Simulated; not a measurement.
Values are calculated unless marked as measured or tabulated.
Species: F2+. Configuration: [He] 2s2 2p1 3d2 (not the ground configuration). Code: a radial shooting solver on a logarithmic mesh with Libxc functionals. Model: non-relativistic Kohn-Sham, exchange-only r2SCAN, spin-polarised, spherical densities, point nucleus; open shells are filled with parallel spins first; meta-GGA in the generalised Kohn-Sham scheme.

Local quantities along the radius. ELF = 1/(1 + alpha^2) is the electron localisation function; alpha = (tau - tau_W)/tau_unif compares the Pauli kinetic energy density with that of the uniform gas (summed over spins); 4 pi r^2 rho is in e/bohr; s = |grad rho|/(2 (3 pi^2)^(1/3) rho^(4/3)) is the reduced gradient; -r V(r) is the screened charge that the Kohn-Sham potential of spin up presents (atomic units).

r (bohr)    ELF     alpha  4 pi r^2 rho       s  -r V(r)
0.008923  1.000  0.001580        0.3924  0.3973    8.901
0.01006   1.000  0.001625        0.4887  0.4000    8.884
0.01125   1.000  0.001675        0.5985  0.4028    8.866
0.01269   1.000  0.001736        0.7414  0.4062    8.845
0.01431   1.000  0.001808        0.9155  0.4101    8.820
0.01613   1.000  0.001893         1.126  0.4146    8.792
0.01804   1.000  0.001988         1.361  0.4193    8.763
0.02034   1.000  0.002108         1.661  0.4250    8.728
0.02293   1.000  0.002254         2.015  0.4315    8.688
0.02565   1.000  0.002419         2.401  0.4385    8.647
0.02892   1.000  0.002635         2.878  0.4469    8.597
0.03261   1.000  0.002905         3.424  0.4567    8.541
0.03677   1.000  0.003245         4.040  0.4679    8.478
0.04113   1.000  0.003648         4.674  0.4800    8.413
0.04637   1.000  0.004205         5.409  0.4949    8.336
0.05228   1.000  0.004943         6.186  0.5122    8.250
0.05895   1.000  0.005941         6.980  0.5324    8.156
0.06593   1.000  0.007216         7.708  0.5544    8.060
0.07434   1.000  0.009134         8.434  0.5820    7.949
0.08382   1.000   0.01194         9.055  0.6147    7.829
0.0945    1.000   0.01616         9.518  0.6537    7.700
0.1057    1.000   0.02222         9.761  0.6970    7.573
0.1192    0.999   0.03261         9.774  0.7526    7.431
0.1344    0.997   0.05017         9.503  0.8196    7.286
0.1503    0.994   0.07854         8.988  0.8946    7.150
0.1695    0.982    0.1336         8.181  0.9903    7.011
0.1911    0.946    0.2393         7.171   1.102    6.865
0.2154    0.833    0.4484         6.053   1.225    6.603
0.241     0.593    0.8285         5.017   1.332    6.125
0.2717    0.286     1.581         4.032   1.393    6.037
0.3063    0.121     2.696         3.286   1.319    5.849
0.3454    0.072     3.596         2.850   1.054    5.717
0.3863    0.078     3.446         2.736  0.7177    5.602
0.4356    0.148     2.396         2.878  0.4458    5.355
0.4911    0.349     1.367         3.193  0.3438    5.317
0.5493    0.610    0.8003         3.526  0.3665    5.160
0.6193    0.783    0.5262         3.790  0.4540    4.932
0.6983    0.851    0.4184         3.857  0.5719    4.745
0.7873    0.858    0.4064         3.676  0.7096    4.553
0.8806    0.819    0.4696         3.298  0.8540    4.354
0.9929    0.704    0.6478         2.745   1.024    4.056
1.119     0.483     1.034         2.148   1.194    3.651
1.262     0.248     1.742         1.615   1.314    3.573
1.412     0.127     2.624         1.241   1.310    3.394
1.592     0.084     3.299        0.9889   1.137    3.285
1.795     0.084     3.294        0.8648  0.8903    3.179
2.024     0.105     2.917        0.8150  0.7397    3.089
2.263     0.129     2.594        0.7871  0.7307    3.015
2.552     0.148     2.398        0.7391  0.8336    2.945
2.877     0.152     2.361        0.6530   1.021    2.851
3.218     0.141     2.470        0.5401   1.267    2.749
3.629     0.115     2.773        0.4011   1.633    2.636
4.091     0.081     3.360        0.2664   2.160    2.533
4.613     0.048     4.432        0.1559   2.949    2.442
5.16      0.025     6.250       0.08325   4.082    2.364
5.818     0.010     10.00       0.03645   6.043    2.285
6.559     0.003     18.01       0.01338   9.418    2.210
7.396     0.001     36.96      0.004039   15.57    2.141
8.272     0.000     82.31      0.001086   26.42    2.088
9.327     0.000     226.4     0.0002112   50.09    2.046

On this mesh the ELF has minima near r = 0.35, 1.6 bohr, which separate the shells, and maxima near 0.79 (0.86), 2.9 (0.15).

The calculation behind this took 0.08 s on one thread (processor not recorded).
